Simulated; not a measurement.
CF3, charge -1, singlet, geometry from GFN2-xTB (a gas-phase anion, which may not be bound at this level). Base run: the program with SVWN5/6-31G.

Here is a job for the program.
Input:
```yaml
crystal:
  periodic: [false, false, false]
  atoms:
    - {symbol: C, position_ang: [0.01018319, -0.00657116, 0.53245374]}
    - {symbol: F, position_ang: [-0.01807559, 1.27792011, -0.10226750]}
    - {symbol: F, position_ang: [1.11097537, -0.62281319, -0.14731810]}
    - {symbol: F, position_ang: [-1.09968858, -0.65072614, -0.10538356]}
basis:
  gaussian:
    orbitals: 6-31G
hamiltonian:
  xc: {name: SVWN5}
total_charge: -1
```

Variants of this job, named by their change:

```
change                                                          ΔE vs base (mEh)
--------------------------------------------------------------  ----------------
base                                                                       0.000
final_grid = 14, 28, 59                                                    0.000
final_grid = 10, 20, 41                                                    0.000
point_charge = charge:1.0 position_ang:-3.7607, -2.012, 0.4724            -129.9
fitting.mean_field = cc-pVTZ-JKFIT                                        -0.101
fitting.mean_field = def2-universal-JKFIT                                 -0.084
lower_state_search = off                                                   0.000
lower_state_search = light                                                 0.000
final_grid = 6, 12, 29                                                    -0.006
point_charge = charge:0.5 position_ang:0.2992, 3.4582, 2.5596            -64.424
lower_state_search = full                                                  0.000
```

A gas-phase anion may not be bound at this level; its values then depend on the basis.
